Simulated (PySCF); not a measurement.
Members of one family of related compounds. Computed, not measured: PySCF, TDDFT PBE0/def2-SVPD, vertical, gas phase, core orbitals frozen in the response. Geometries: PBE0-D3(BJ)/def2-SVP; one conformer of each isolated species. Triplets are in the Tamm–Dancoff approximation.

Question: Rank by computed HOMO–LUMO gap, lowest first.
A. `[SiH2]1N[SiH2]C[C@@H]1C(Cl)(Cl)Cl`
B. `c1ccn([C@@H]2C[SiH2]N[SiH2]2)c1`
C. `[SiH2]1N[SiH2][C@H](/C=N/C)C1`
D. `CCO[C@@H]1C[SiH2]N[SiH2]1`

Answer: B (5.99 eV), A (6.64 eV), C (6.99 eV), D (7.39 eV).

| SMILES | gap (eV) | LUMO (eV) | T1 (eV) | α (au) | S1 (eV) | S1 mainly |
| --- | --- | --- | --- | --- | --- | --- |
| c1ccn([C@@H]2C[SiH2]N[SiH2]2)c1 | 5.99 | -0.08 | 4.26 | 132.7 | 5.23 | H→L (94%) |
| ClC(Cl)(Cl)[C@H]1C[SiH2]N[SiH2]1 | 6.64 | -0.93 | 5.64 | 132.9 | 5.79 | H→L (89%) |
| C/N=C/[C@@H]1C[SiH2]N[SiH2]1 | 6.99 | -0.15 | 4.30 | 117.2 | 5.11 | H→L (90%) |
| CCO[C@@H]1C[SiH2]N[SiH2]1 | 7.39 | 0.12 | 5.72 | 111.9 | 6.03 | H→L (93%) |

H and L stand for HOMO and LUMO.

Without π bonds the low states are Rydberg-like; a valence basis with one diffuse set may place them up to an eV too high.

Timing: 4 timed runs behind this (TDDFT PBE0/def2-SVPD; inputs of 17 to 22 atoms) took 11 to 15 min of wall time each, on one thread of Arm Neoverse N1. The hosts were shared with other jobs.
